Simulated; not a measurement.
The numbers below are computed, except where a source is named.
The nuclear charge of the berkelium ion Bk2+ is varied continuously with 95 electrons held in [Rn] 5f9. Level of theory: scalar-relativistic Kohn-Sham, r2SCAN, spin-polarised, spherical densities, finite nucleus; open shells are filled with parallel spins first (spin-orbit coupling, left out, can overturn this in heavy ions); meta-GGA in the generalised Kohn-Sham scheme; Fermi nuclear charge, rms radius 5.82 fm (estimated from 0.836 A^(1/3) + 0.57 fm) (a radial shooting solver on a logarithmic mesh with Libxc functionals). By the Hellmann-Feynman theorem dE/dZ = E(electron-nucleus)/Z, the electronic potential at the nucleus (averaged over a nucleus of fixed radius). The scalar-relativistic energy here is not variational (the density holds large components alone), so the two differ by a part that grows with Z.

| Z | E (hartree) | E(electron-nucleus)/Z (hartree) | HOMO | e(HOMO) (eV) | <r> HOMO (bohr) |
|---|---|---|---|---|---|
| 96 | -31202.9072 | -828.924 | 5f | -2.998 | 1.541 |
| 96.1 | -31287.0514 | -830.437 | 5f | -3.977 | 1.477 |
| 96.2 | -31371.3519 | -831.949 | 5f | -5.037 | 1.432 |
| 96.3 | -31455.8087 | -833.461 | 5f | -6.157 | 1.397 |
| 96.4 | -31540.4220 | -834.974 | 5f | -7.326 | 1.369 |
| 96.5 | -31625.1918 | -836.489 | 5f | -8.539 | 1.344 |
| 96.6 | -31710.1183 | -838.004 | 5f | -9.791 | 1.322 |
| 96.7 | -31795.2017 | -839.521 | 5f | -11.079 | 1.303 |
| 96.8 | -31880.4420 | -841.039 | 5f | -12.400 | 1.285 |
| 96.9 | -31965.8395 | -842.558 | 5f | -13.752 | 1.269 |
| 97 | -32051.3943 | -844.079 | 5f | -15.134 | 1.254 |
| 97.1 | -32137.1067 | -845.602 | 5f | -16.544 | 1.239 |
| 97.2 | -32222.9767 | -847.127 | 5f | -17.982 | 1.226 |
| 97.3 | -32309.0047 | -848.653 | 5f | -19.445 | 1.213 |
| 97.4 | -32395.1907 | -850.181 | 5f | -20.934 | 1.201 |
| 97.5 | -32481.5351 | -851.711 | 5f | -22.447 | 1.190 |
| 97.6 | -32568.0379 | -853.243 | 5f | -23.984 | 1.179 |
| 97.7 | -32654.6995 | -854.777 | 5f | -25.544 | 1.169 |
| 97.8 | -32741.5200 | -856.312 | 5f | -27.127 | 1.159 |
| 97.9 | -32828.4997 | -857.850 | 5f | -28.732 | 1.149 |
| 98 | -32915.6388 | -859.390 | 5f | -30.358 | 1.140 |

The central difference of E at Z = 97 is -856.336 hartree, to compare with the third column; the second derivative is -15.8 hartree.

Run times: 21 timed runs behind this took 0.45 to 0.49 s of wall time each (median 0.45 s), on one thread (processor not recorded).
